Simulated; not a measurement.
C4H9Te, charge +1, singlet, at a GFN2-xTB geometry (a state made from the parent by changing its charge) (all electrons, no relativity); SVWN5/3-21G run with an electronic-structure code.

Input for the program:
Input:
```yaml
crystal:
  periodic: [false, false, false]
  atoms:
    - {symbol: C, position_ang: [-1.21496857, 1.15570888, -1.63644689]}
    - {symbol: C, position_ang: [-0.71599883, -0.14097393, -1.06652327]}
    - {symbol: C, position_ang: [0.65826560, -0.57857170, -1.50768188]}
    - {symbol: C, position_ang: [-1.75450443, -1.22049247, -0.96014708]}
    - {symbol: Te, position_ang: [0.48207736, 0.13130616, 0.84593827]}
    - {symbol: H, position_ang: [-2.08176034, 1.52024011, -1.08859853]}
    - {symbol: H, position_ang: [-1.53424090, 0.98774796, -2.66612809]}
    - {symbol: H, position_ang: [-0.44707509, 1.92869636, -1.64115046]}
    - {symbol: H, position_ang: [1.46570108, -0.52179477, -0.66404152]}
    - {symbol: H, position_ang: [0.69586907, -1.63400017, -1.77949510]}
    - {symbol: H, position_ang: [1.08461536, 0.07810005, -2.26678253]}
    - {symbol: H, position_ang: [-2.62602512, -0.87678817, -0.40637109]}
    - {symbol: H, position_ang: [-1.36699880, -2.12279332, -0.48804040]}
    - {symbol: H, position_ang: [-2.09487037, -1.48135303, -1.96338776]}
basis:
  gaussian:
    orbitals: 3-21G.json
hamiltonian:
  xc: {name: SVWN5}
total_charge: 1
```
The basis file holds 3-21G in the JSON format of the Basis Set Exchange.

Output, abridged:

```
Functional definition: SVWN5
1228 factors; their error is unknown
mean field evaluation 1: about -183252.5869 eV, gradient 9.9e1 eV
mean field evaluation 2: about -183148.4539 eV, gradient 1.8e2 eV
mean field evaluation 4: about -183276.7743 eV, gradient 2.1e1 eV
mean field evaluation 8: about -183277.9524 eV, gradient 1.4e-1 eV
mean field evaluation 16: about -183277.8219 eV, gradient 3.8e-4 eV
mean field evaluation 32: about -183274.4448 eV, gradient 3.1e0 eV
a density is far from that of the atoms, so the factors are made again for it
1170 factors; integrals over basis functions are off by at most 8.7e-5 eV
mean field -183277.82021625 eV, -6735.3356627787 hartree, gradient 1.4e-5 eV, S^2 0.000000; 0 other end points of the search recorded, 0 dependent functions left out
reference -183277.82024449 eV, -6735.3356638166 hartree; 42, 42 occupied and 45, 45 virtual orbitals, 1170 factors
Total energy: -183277.82024449 eV, -6735.3356638166 hartree
```
